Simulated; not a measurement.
Ideal-gas functions of ClH₃NOSi (`[NH][SiH](O)Cl`) radical at 298.15 K and 1 bar, from a frequency run at PBE0-D4/def2-TZVP.

Molar mass 96.57 g/mol, point group C1 (symmetry number 1), electronic degeneracy 2, moments of inertia 75.234, 144.68, 196.048 u Å². Harmonic wavenumbers (cm⁻¹, unscaled): 182, 198, 240, 294, 354, 538, 728, 758, 813, 814, 903, 976, 2273, 3503, 3909.

Use S(trans) = R[1.5 ln M + 2.5 ln T − 1.1517]; rotational temperatures θ = 24.2544 K / I; S(rot) = R[ln(√π/σ · √(T³/θAθBθC)) + 1.5]; for each mode x = 1.438777 ν̃/T, S = R[x/(eˣ − 1) − ln(1 − e⁻ˣ)] and H = RT x/(eˣ − 1); 1 cm⁻¹ = 0.0119627 kJ/mol; R = 8.31446 J/(mol·K).

Task: By hand: the entropy, in J/(mol·K).

Result: Translation 165.9. Rotation: θ = 0.3224, 0.1676, 0.1237 K, giving 109.1. Vibration, mode by mode: 9.66, 9.00, 7.54, 6.07, 4.80, 2.38, 1.15, 1.02, 0.82, 0.82, 0.58, 0.43, 0.00, 0.00, 0.00, in all 44.3. Electronic 5.8. Sum 325.1 J/(mol·K).

Task: By hand: H − E and G − E in kJ/mol, counted from the electronic energy.

Result: Zero-point energy ½ × 16483 × 0.0119627 = 98.6; thermal vibration 8.1; translation, rotation and pV give 4 RT = 9.9. H − E = 116.6 kJ/mol, and G − E = 116.6 − 298.15 × 325.1/1000 = 19.7 kJ/mol.

Vibration gives 14 % of the entropy. The sum counts one conformer and one mirror image; others add a mixing term.

Wall times of runs on this molecule (7 atoms): PBE0-D4/def2-TZVP relaxation, 25 s; PBE0-D4/def2-TZVP vibrational analysis, 65 s. They ran on 4 threads (processor not recorded). The program was a development build.
